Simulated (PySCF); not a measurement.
C2H6BF3O, triplet, at the geometry of the source list (a higher spin typed on purpose: for a closed-shell molecule this is an excited state); M062X/3-21G run with PySCF.

This input is right and runs as meant.

PySCF was given this input:
```python
from pyscf import gto, scf, dft

mol = gto.Mole()
mol.atom = '''
    B    -0.844900   -0.569300    1.195100
    F    -0.126400    0.229000    2.011500
    F    -0.594300   -1.876400    1.329600
    F    -2.132100   -0.225400    1.079800
    C     1.113900   -0.680500   -0.549400
    O    -0.215900   -0.204100   -0.369200
    C    -0.346800    1.181800   -0.669800
    H     1.808100   -0.168100    0.122100
    H     1.107400   -1.744700   -0.323000
    H     1.408800   -0.520900   -1.588300
    H    -0.104900    1.340400   -1.722400
    H     0.310000    1.784000   -0.036400
    H    -1.382900    1.454300   -0.479600
'''
mol.basis = '3-21g'
mol.charge = 0
mol.spin = 2
mol.verbose = 4
mol.build()

mf = dft.UKS(mol)
mf.xc = 'm062x'
mf.kernel()
mf.analyze()
```

It converges to -476.49105 Eh.

Edit:
```diff
 mf = dft.UKS(mol)
-mf.xc = 'm062x'
+mf.xc = 'm06x'
 mf.kernel()
```

Problem. What does the program do after this edit?

Solution. The functional is misspelt as m06x. The program stops before any SCF cycle: `KeyError: "LibXCFunctional: name 'M06X' not found."`.

Edit:
```diff
 mol.charge = 0
-mol.spin = 2
+mol.spin = 3
 mol.build()
```

Problem. What happens when this is run?

Solution. spin was given the multiplicity 2S+1, but PySCF reads 2S. The program stops before any SCF cycle: `RuntimeError: Electron number 58 and spin 3 are not consistent`.

Edit:
```diff
 mol.atom = '''
-    B    -0.844900   -0.569300    1.195100
-    F    -0.126400    0.229000    2.011500
-    F    -0.594300   -1.876400    1.329600
-    F    -2.132100   -0.225400    1.079800
-    C     1.113900   -0.680500   -0.549400
-    O    -0.215900   -0.204100   -0.369200
-    C    -0.346800    1.181800   -0.669800
-    H     1.808100   -0.168100    0.122100
-    H     1.107400   -1.744700   -0.323000
-    H     1.408800   -0.520900   -1.588300
-    H    -0.104900    1.340400   -1.722400
-    H     0.310000    1.784000   -0.036400
-    H    -1.382900    1.454300   -0.479600
+B    -0.84490000   -0.56930000    1.19510000
+F    -0.12640000    0.22900000    2.01150000
+F    -0.59430000   -1.87640000    1.32960000
+F    -2.13210000   -0.22540000    1.07980000
+C     1.11390000   -0.68050000   -0.54940000
+O    -0.21590000   -0.20410000   -0.36920000
+C    -0.34680000    1.18180000
+H     1.80810000   -0.16810000    0.12210000
+H     1.10740000   -1.74470000   -0.32300000
+H     1.40880000   -0.52090000   -1.58830000
+H    -0.10490000    1.34040000   -1.72240000
+H     0.31000000    1.78400000   -0.03640000
+H    -1.38290000    1.45430000   -0.47960000
 '''
```

Problem. What happens when this is run?

Solution. The z coordinate of atom 7 was lost. The program stops before any SCF cycle: `ValueError: Coordinates error in C    -0.34680000    1.18180000`.

Edit:
```diff
 mol.atom = '''
-    B    -0.844900   -0.569300    1.195100
-    F    -0.126400    0.229000    2.011500
-    F    -0.594300   -1.876400    1.329600
-    F    -2.132100   -0.225400    1.079800
-    C     1.113900   -0.680500   -0.549400
-    O    -0.215900   -0.204100   -0.369200
-    C    -0.346800    1.181800   -0.669800
-    H     1.808100   -0.168100    0.122100
-    H     1.107400   -1.744700   -0.323000
-    H     1.408800   -0.520900   -1.588300
-    H    -0.104900    1.340400   -1.722400
-    H     0.310000    1.784000   -0.036400
-    H    -1.382900    1.454300   -0.479600
+B    -0.84490000   -0.56930000    1.19510000
+F    -0.12640000    0.22900000    2.01150000
+F    -0.59430000   -1.87640000    1.32960000
+F    -2.13210000   -0.22540000    1.07980000
+C     1.11390000   -0.68050000   -0.54940000
+O    -0.21590000   -0.20410000   -0.36920000
+C    -0.34680000    1.18180000   -0.66980000
+H     1.80810000   -0.16810000    0.12210000
+H     1.10740000   -1.74470000   -0.32300000
+H     1.40880000   -0.52090000   -1.58830000
+H    -0.10490000    1.34040000   -1.72240000
+H    -1.38290000    1.45430000   -0.47960000
 '''
```

Problem. What happens when this is run?

Solution. The line of atom 12 (H) was lost. The program stops before any SCF cycle: `RuntimeError: Electron number 57 and spin 2 are not consistent`.
